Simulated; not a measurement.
Born–Oppenheimer molecular dynamics of ClH3Sn (5 atoms, charge 0, multiplicity 1). It starts at the highest image of a converged band, a first-order saddle point between two minima.

Method: RKS PBE/def2-SVP.

```
ensemble                      : NVE (velocity Verlet)
time step                     : 0.5 fs
steps asked                   : 200
starting velocities drawn for : 300 K
seed                          : 2706
```

Frames 0.5 fs apart, positions in Å, forces in eV/Å.

Velocities at 85 fs (Å/ps):

```
Sn -1.48 -0.18 -2.43
Cl 3.96 0.10 9.05
H -5.17 5.88 -28.75
H 21.05 11.92 -3.86
H 18.76 -0.41 0.24
```

```xyz
5
Properties=species:S:1:pos:R:3:forces:R:3 time_fs=85 energy_less_start_eV=-0.209 T=839
Sn 0.250 -0.003 -0.384 2.99 0.67 -1.31
Cl 1.282 0.000 1.911 -1.25 -0.11 -0.83
H 1.995 0.058 -0.982 -0.95 -0.13 0.21
H -0.210 1.425 -1.333 -0.37 0.10 1.01
H -0.287 -1.160 -1.588 -0.42 -0.53 0.92
5
Properties=species:S:1:pos:R:3:forces:R:3 time_fs=85.5 energy_less_start_eV=-0.195 T=805
Sn 0.249 -0.003 -0.385 3.02 0.73 -1.26
Cl 1.284 0.000 1.915 -1.26 -0.11 -0.89
H 1.991 0.061 -0.996 -0.94 -0.14 0.25
H -0.200 1.431 -1.333 -0.38 0.07 1.02
H -0.278 -1.161 -1.587 -0.45 -0.56 0.89
5
Properties=species:S:1:pos:R:3:forces:R:3 time_fs=86 energy_less_start_eV=-0.189 T=789
Sn 0.249 -0.003 -0.386 3.04 0.77 -1.20
Cl 1.286 0.000 1.919 -1.26 -0.11 -0.95
H 1.985 0.064 -1.010 -0.91 -0.14 0.27
H -0.190 1.438 -1.331 -0.39 0.05 1.02
H -0.270 -1.163 -1.584 -0.47 -0.58 0.86
5
Properties=species:S:1:pos:R:3:forces:R:3 time_fs=86.5 energy_less_start_eV=-0.191 T=792
Sn 0.248 -0.003 -0.388 3.04 0.81 -1.13
Cl 1.287 0.000 1.924 -1.26 -0.11 -1.01
H 1.977 0.066 -1.023 -0.87 -0.15 0.29
H -0.182 1.444 -1.327 -0.41 0.04 1.01
H -0.263 -1.166 -1.578 -0.49 -0.60 0.83
5
Properties=species:S:1:pos:R:3:forces:R:3 time_fs=87 energy_less_start_eV=-0.199 T=813
Sn 0.248 -0.003 -0.389 3.02 0.85 -1.05
Cl 1.289 0.000 1.928 -1.27 -0.11 -1.06
H 1.967 0.067 -1.035 -0.81 -0.15 0.30
H -0.175 1.450 -1.321 -0.42 0.03 1.00
H -0.258 -1.171 -1.571 -0.52 -0.62 0.79
5
Properties=species:S:1:pos:R:3:forces:R:3 time_fs=87.5 energy_less_start_eV=-0.213 T=850
Sn 0.247 -0.003 -0.390 2.99 0.87 -0.95
Cl 1.291 0.000 1.932 -1.27 -0.11 -1.11
H 1.954 0.069 -1.046 -0.74 -0.15 0.31
H -0.169 1.457 -1.312 -0.44 0.02 0.99
H -0.254 -1.178 -1.562 -0.54 -0.63 0.76
5
Properties=species:S:1:pos:R:3:forces:R:3 time_fs=88 energy_less_start_eV=-0.233 T=902
Sn 0.247 -0.003 -0.392 2.94 0.88 -0.84
Cl 1.292 0.000 1.937 -1.27 -0.11 -1.15
H 1.940 0.070 -1.057 -0.65 -0.15 0.30
H -0.163 1.464 -1.300 -0.46 0.02 0.96
H -0.251 -1.186 -1.550 -0.56 -0.64 0.73
5
Properties=species:S:1:pos:R:3:forces:R:3 time_fs=88.5 energy_less_start_eV=-0.259 T=967
Sn 0.247 -0.003 -0.393 2.87 0.88 -0.73
Cl 1.294 0.000 1.941 -1.27 -0.11 -1.20
H 1.925 0.070 -1.067 -0.54 -0.15 0.29
H -0.159 1.470 -1.287 -0.48 0.02 0.94
H -0.249 -1.195 -1.538 -0.58 -0.64 0.70
5
Properties=species:S:1:pos:R:3:forces:R:3 time_fs=89 energy_less_start_eV=-0.288 T=1043
Sn 0.246 -0.003 -0.394 2.79 0.87 -0.61
Cl 1.295 0.000 1.945 -1.27 -0.11 -1.24
H 1.908 0.071 -1.076 -0.42 -0.15 0.26
H -0.156 1.477 -1.271 -0.50 0.02 0.91
H -0.249 -1.206 -1.523 -0.60 -0.63 0.68
5
Properties=species:S:1:pos:R:3:forces:R:3 time_fs=89.5 energy_less_start_eV=-0.320 T=1126
Sn 0.246 -0.003 -0.396 2.68 0.85 -0.48
Cl 1.296 0.000 1.948 -1.26 -0.11 -1.28
H 1.890 0.071 -1.085 -0.28 -0.15 0.23
H -0.154 1.484 -1.253 -0.52 0.03 0.87
H -0.250 -1.219 -1.507 -0.61 -0.62 0.66
5
Properties=species:S:1:pos:R:3:forces:R:3 time_fs=90 energy_less_start_eV=-0.355 T=1216
Sn 0.246 -0.003 -0.397 2.56 0.81 -0.35
Cl 1.297 0.000 1.952 -1.26 -0.11 -1.31
H 1.872 0.070 -1.093 -0.13 -0.14 0.19
H -0.154 1.490 -1.233 -0.55 0.04 0.83
H -0.253 -1.233 -1.489 -0.62 -0.60 0.64
5
Properties=species:S:1:pos:R:3:forces:R:3 time_fs=90.5 energy_less_start_eV=-0.391 T=1309
Sn 0.246 -0.003 -0.399 2.43 0.76 -0.21
Cl 1.298 0.000 1.956 -1.26 -0.11 -1.35
H 1.853 0.070 -1.101 0.03 -0.14 0.14
H -0.155 1.497 -1.211 -0.57 0.06 0.79
H -0.257 -1.248 -1.470 -0.63 -0.57 0.63
```

Of the whole run (100 fs, mean temperature of the second half 2225 K): The conserved energy stayed within 0.16 meV per atom of its start (net change -0.11 meV per atom), so the integration is sound. The kinetic energy rose, since the run started high on the potential surface and went downhill. A run of 0.1 ps of so small a system gives no equilibrium averages. The orbitals stay closed-shell, which can raise the energy where a bond breaks towards radicals; this wasn't checked here.

Run time: 2.4 min on 1 thread of Intel(R) Xeon(R) Platinum 8488C (Sapphire Rapids), with other jobs on the host, peak memory 0.11 GiB.
